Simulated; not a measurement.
Consider the ligand exchange at a Ga–C bond: `O[CH2][GaH][OH]` + `O[SiH3]` → `[OH][GaH][O][SiH3]` + CH₃OH.

Isolated molecules relaxed with PBE0-D4/def2-TZVP; ΔE leaves out vibrations. CBS: MP2 limit from def2 TZ/QZ plus the TZ coupled-cluster correction, frozen cores. This one scheme is used for every species. Functionals use def2-TZVPP. B3LYP here is the variant with VWN-RPA as its local correlation; programs differ in this. For Ga outer-core shells are correlated without core-valence functions, which leaves a few kJ/mol of doubt a bond. Scalar relativity is left out up to krypton. Each species was taken in one conformer, which may not be the lowest.

`O[CH2][GaH][OH]`:

Cartesian coordinates in Å:
```
O 0.165 1.318 0.936
C -0.358 -0.008 0.970
Ga -0.160 -0.923 -0.789
O 0.484 0.164 -2.060
H 1.124 1.266 0.940
H -1.425 0.092 1.193
H 0.063 -0.589 1.800
H -0.445 -2.385 -1.252
H 0.553 1.066 -1.737
```

`O[SiH3]`:

```xyz
6

O    -0.495   -1.172   -0.152
Si    0.193    0.284    0.196
H    -0.921   -1.274   -1.003
H     1.270    0.629   -0.772
H     0.764    0.149    1.556
H    -0.810    1.384    0.176
```

`[OH][GaH][O][SiH3]`:

```xyz
9

O     1.298   -1.770    0.816
Ga   -0.087   -1.687   -0.295
O    -0.738   -0.055   -0.605
Si   -0.416    1.473   -0.141
H     1.574   -0.915    1.156
H    -0.706   -2.927   -0.963
H     0.730    1.509    0.820
H    -0.055    2.305   -1.319
H    -1.600    2.068    0.531
```

CH₃OH:

Z-matrix (Å, degrees):
```
C
O 1 1.409
H 1 1.097 2 112.4
H 1 1.090 2 107.0 3 -118.5
H 1 1.097 2 112.4 3 123.0
H 2 0.959 1 108.5 3 -61.6
```

Is it downhill or uphill in electronic energy at CCSD(T)/CBS, and by how much? (Estimate.)

Computed: Downhill: ΔE = -109.3 kJ/mol.

What do these levels give: PBE-D4, BLYP-D4, B97M-V, B3LYP-D4, B2PLYP, PBE-QIDH, PBE, BLYP, B3LYP, CAM-B3LYP, MP2/def2-TZVPP, MP2/CBS(def2)? (Best estimate.)

Computed: PBE-D4 -95.9, BLYP-D4 -103.5, B97M-V -113.0, B3LYP-D4 -109.6, B2PLYP -113.5, PBE-QIDH -112.9, PBE -94.9, BLYP -102.1, B3LYP -108.0, CAM-B3LYP -111.5, MP2/def2-TZVPP -116.1, MP2/CBS(def2) -111.4 kJ/mol.

Largest T1 diagnostic among the species: 0.014.

At CCSD(T), def2-SVP lies −17.0 kJ/mol from the extrapolated value and def2-TZVPP −4.7 kJ/mol. From PBE to PBE0 (25 % exact exchange), in def2-TZVPP and without D4, ΔE moves by −7.8 kJ/mol. In def2-TZVPP, CCSD(T) changes the Hartree–Fock value by +20.9 kJ/mol (the triples alone add +2.1 kJ/mol) and MP2 changes it by +18.9 kJ/mol.

Wall-clock times of runs on species here (6 to 9 atoms): BLYP-D4/def2-TZVPP single point (4 runs), 0.9 to 1.5 s each; PBE-D4/def2-TZVPP single point (4 runs), 1.1 to 1.8 s each; CCSD(T)/def2-SVP single point (4 runs), 0.4 to 4.1 s each; B97M-V/def2-TZVPP single point (4 runs), 2.8 to 7 s each; PBE0-D4/def2-TZVP relaxation (4 runs), 6 to 30 s each; PBE0-D4/def2-TZVP vibrational analysis (4 runs), 22 s to 1.7 min each. They ran on 2 to 4 threads of Arm Neoverse V2 or Intel Xeon 6975P-C (where recorded). Some hosts were shared, and the program was a development build.
